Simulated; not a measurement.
C2H7NSi can be A, `C1C[SiH2]N1`, or B, `C/N=C\[SiH3]`.

Calculated with an electronic-structure code (gas phase, PBE0-D4/def2-TZVP geometries, no zero-point term in ΔE). CCSD(T)/CBS is the MP2 limit (def2-TZVPP, def2-QZVPP) plus CCSD(T) − MP2 in def2-TZVPP, frozen cores. DFT in def2-TZVPP. B3LYP here is the variant with VWN-RPA as its local correlation; programs differ in this.

**Question.** Which isomer does CCSD(T)/CBS put lower? Give the gap. (An estimate is asked.)

**Answer.** The calculation gave: A, by 104.4 kJ/mol.

**Question.** Give E(B) − E(A) in kJ/mol with HF/def2-TZVPP, LDA (SPW92), B3LYP-D4, B3LYP, PBE0-D4, CCSD(T)/def2-SVP, CCSD(T)/def2-TZVPP. (Best estimate.)

**Answer.** The program gave: HF/def2-TZVPP 93.4, LDA (SPW92) 119.4, B3LYP-D4 88.5, B3LYP 87.0, PBE0-D4 111.7, CCSD(T)/def2-SVP 76.8, CCSD(T)/def2-TZVPP 98.2. None reverses the order clearly.

**Question.** Does the order hold for the free energy at 298.15 K (harmonic terms from PBE0-D4)? (Estimate.)

**Answer.** Computed: Yes: G(B) − G(A) = +88.7 kJ/mol.

Largest T1 diagnostic: 0.012.

In def2-TZVPP, CCSD(T) changes the Hartree–Fock value by +4.8 kJ/mol (the triples alone add −3.9 kJ/mol) and MP2 changes it by +20.9 kJ/mol. From PBE to PBE0 (25 % exact exchange), in def2-TZVPP and without D4, E(B) − E(A) moves by +17.5 kJ/mol.

Wall-clock times of runs on species here (11 atoms): PBE0-D4/def2-TZVPP single point (2 runs), 3.8 to 4.6 s each; B3LYP-D4/def2-TZVPP single point (2 runs), 6.5 to 8 s each; PBE0-D4/def2-TZVP relaxation (2 runs), 24 to 64 s each; CCSD(T)/def2-TZVPP single point (2 runs), 7.6 to 8.3 min each. They ran on 2 threads of Arm Neoverse V1. The hosts were shared, so the times are rough. The program was a development build.
